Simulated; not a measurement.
Isoelectronic series with 55 electrons, each ion in its NIST ground configuration. Method: non-relativistic Kohn-Sham, TPSS, spin-polarised, spherical densities, point nucleus; open shells are filled with parallel spins first (spin-orbit coupling, left out, can overturn this in heavy ions); meta-GGA in the generalised Kohn-Sham scheme; computed with a radial shooting solver on a logarithmic mesh with Libxc functionals. Total energies (hartree) and mean radii <r> (bohr) (* marks an orbital that is empty in some or all of the ions):

[
 {"ion": "Dy11+", "configuration": "[Kr] 4d10 4f7 5s2", "E (hartree)": "-11609.6566", "5p up*": "1.252", "4f down*": "0.6704", "4f up": "0.6610", "5s down*": "1.199"},
 {"ion": "Lu16+", "configuration": "[Kr] 4d10 4f9", "E (hartree)": "-13766.7189", "5p up*": "1.067", "4f down*": "0.5531", "4f up": "0.5493", "5s down*": "1.030"},
 {"ion": "Os21+", "configuration": "[Kr] 4d10 4f9", "E (hartree)": "-16118.4892", "5p up*": "0.9171", "4f down*": "0.4660", "4f up": "0.4634", "5s down*": "0.8935"},
 {"ion": "Tl26+", "configuration": "[Kr] 4d10 4f9", "E (hartree)": "-18663.3436", "5p up*": "0.8066", "4f down*": "0.4055", "4f up": "0.4037", "5s down*": "0.7911"},
 {"ion": "Rn31+", "configuration": "[Kr] 4d10 4f9", "E (hartree)": "-21401.0180", "5p up*": "0.7212", "4f down*": "0.3603", "4f up": "0.3589", "5s down*": "0.7109"},
 {"ion": "Pa36+", "configuration": "[Kr] 4d10 4f9", "E (hartree)": "-24331.3490", "5p up*": "0.6530", "4f down*": "0.3249", "4f up": "0.3238", "5s down*": "0.6462"},
 {"ion": "Cm41+", "configuration": "[Kr] 4d10 4f9", "E (hartree)": "-27454.2275", "5p up*": "0.5970", "4f down*": "0.2963", "4f up": "0.2954", "5s down*": "0.5927"},
 {"ion": "Md46+", "configuration": "[Kr] 4d10 4f9", "E (hartree)": "-30769.5769", "5p up*": "0.5502", "4f down*": "0.2725", "4f up": "0.2718", "5s down*": "0.5477"}
]

4f down drops below 5s down between Dy11+ and Lu16+.

Run times: 8 timed runs behind this took 0.24 to 0.31 s of wall time each (median 0.26 s), on one thread (processor not recorded).
